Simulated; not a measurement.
Reactions of `Cc1cccc(C(=O)O)c1`.

Isolated molecules relaxed with PBE0-D4/def2-TZVP; ΔE leaves out vibrations. CCSD(T)/CBS adds triple-zeta CCSD(T) − MP2 to the extrapolated MP2 energy (def2 sets, frozen cores). This one scheme is used for every species, atoms too. For atomizations the MP2-based limit and the directly extrapolated one differ by several kJ/mol either way, and by 10 to 25 for some Ge, Se and Sn compounds, so smaller differences from it don't rank the levels. Functionals use def2-TZVPP. No spin–orbit coupling; open shells (•) take unrestricted orbitals. Spin–orbit coupling would lower the free atoms: a little for C, O. def2 core potentials past Kr. For Br, Ge, Te outer-core shells are correlated without core-valence functions, so the limit isn't a true one: a few kJ/mol of doubt a bond, and 10 to 20 or more in all where bonds break to atoms. Scalar relativity is left out up to krypton. One conformer a species, not always the lowest.

```
                                                                      reaction  PBE-D4 (kJ/mol)  PBE0-D4 (kJ/mol)  CCSD/CBS(def2) (kJ/mol)  CCSD(T)/CBS(def2) (kJ/mol)
               `Cc1cccc(C(=O)O)c1` + `CC(C)C` → `CC(C)(C)C(=O)O` + `Cc1ccccc1`               16                14                        6                           6
                                       `Cc1cccc(C(=O)O)c1` → `COC(=O)c1ccccc1`               53                55                       51                          52
                           `Cc1cccc(C(=O)O)c1` + H₂O → `Cc1cccc(O)c1` + `O=CO`               52                57                       65                          67
                    `Cc1cccc(C(=O)O)c1` → `[CH2]` (triplet) + `O=C(O)c1ccccc1`              453               444                      433                         445
                        `Cc1cccc(C(=O)O)c1` + HBr → `O=C(O)c1cccc(Br)c1` + CH₄               10                16                       19                          15
                                      `Cc1cccc(C(=O)O)c1` → 8 C• + 8 H• + 2 O•             8933              8722                     8392                        8565
                         `Cc1cccc(C(=O)O)c1` + H₂O → `O=C(O)c1cccc(O)c1` + CH₄               12                17                       30                          29
                      `Cc1cccc(C(=O)O)c1` + H₂Te → `O=C(O)[TeH]` + `Cc1ccccc1`               15                25                       25                          22
                         `Cc1cccc(C(=O)O)c1` + `CC` → `CCc1cccc(C)c1` + `O=CO`               34                35                       31                          31
`Cc1cccc(C(=O)O)c1` + `[NH2][GeH2][OH]` → `C[NH][GeH2][OH]` + `O=C(O)c1ccccc1`               42                44                       42                          43
```

Largest T1 diagnostic: 0.016, for `O=CO`.

Wall-clock times of runs on species here (2 to 21 atoms): PBE-D4/def2-TZVPP single point (20 runs), 0.25 to 12 s each on 2 to 5 threads, plus one NVIDIA H100 GPU for 9 of the runs; PBE0-D4/def2-TZVPP single point (20 runs), 0.2 to 13 s each on 2 to 5 threads, plus one NVIDIA H100 GPU for 9 of the runs; PBE0-D4/def2-TZVP relaxation (20 runs), 0.8 to 34 s each on 2 to 5 threads, plus one NVIDIA H100 GPU for 9 of the runs; CCSD(T)/def2-TZVPP single point (20 runs), 0.3 s to 2.2 min each on 2 to 5 threads, plus one NVIDIA H100 GPU for 9 of the runs; PBE0-D4/def2-TZVP vibrational analysis (15 runs), 0.8 s to 5.2 min each on 2 to 5 threads, plus one NVIDIA H100 GPU for 5 of the runs. They ran on various AMD EPYC, Arm Neoverse and Intel Xeon processors (where recorded). Some hosts and some GPUs were shared, so the times are rough. The program was a development build.
